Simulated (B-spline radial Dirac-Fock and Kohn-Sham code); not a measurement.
## Elastic scattering of 500 eV electrons by the Lv atom

The computed values come from a radial B-spline solver: relativistic (Dirac) partial waves in the static field of the Dirac-Fock atom with Furness-McCarthy exchange, without polarisation or absorption potentials.

Input of the calculation (task.json; shells as n, l, electrons):

```json
{"items": [{
  "Z": 116,
  "q": 0,
  "cfg": [[1, 0, 2], [2, 0, 2], [2, 1, 6], [3, 0, 2], [3, 1, 6], [3, 2, 10], [4, 0, 2], [4, 1, 6], [4, 2, 10], [4, 3, 14], [5, 0, 2], [5, 1, 6], [5, 2, 10], [5, 3, 14], [6, 0, 2], [6, 1, 6], [6, 2, 10], [7, 0, 2], [7, 1, 4]],
  "A": 293,
  "rrms": 6.1226,
  "do": "elastic",
  "energies": [[500, 0]],
  "theta": [0, 1, 2, 3, 5, 7, 10, 15, 20, 25, 30, 40, 50, 60, 70, 80, 90, 100, 110, 120, 130, 140, 150, 160, 170, 180]
}]}
```

Launch: `python xray2_run.py task.json out`

| θ (°) | dσ/dΩ (a₀²/sr) | Sherman function |
| --- | --- | --- |
| 0 | 216 | 0.000 |
| 1 | 212 | 0.000 |
| 2 | 199 | 0.000 |
| 3 | 180 | 0.000 |
| 5 | 133 | 0.000 |
| 7 | 88.2 | 0.000 |
| 10 | 42.6 | -0.003 |
| 15 | 10.4 | -0.025 |
| 20 | 2.23 | -0.098 |
| 25 | 1.36 | -0.034 |
| 30 | 2.04 | 0.075 |
| 40 | 1.63 | 0.185 |
| 50 | 0.128 | 0.671 |
| 60 | 0.372 | -0.344 |
| 70 | 0.901 | -0.146 |
| 80 | 0.417 | -0.091 |
| 90 | 0.0150 | -0.021 |
| 100 | 0.214 | -0.110 |
| 110 | 0.240 | -0.175 |
| 120 | 0.0393 | -0.711 |
| 130 | 0.160 | 0.004 |
| 140 | 0.302 | 0.059 |
| 150 | 0.0721 | 0.175 |
| 160 | 0.142 | -0.032 |
| 170 | 0.955 | -0.012 |
| 180 | 1.51 | 0.000 |

The total elastic cross section is 18.6 a₀², the first transport cross section 3.65 a₀² and the second, weighted with (3/2) sin²θ, 5.02 a₀². The mean deflection is ⟨1 − cos θ⟩ = 0.196, and 6.3 % of the collisions scatter beyond 90°.

On this grid of angles the cross section has minima near 25°, 50°, 90°, 120°, 150°, from interference among the few low partial waves with large phase shifts.
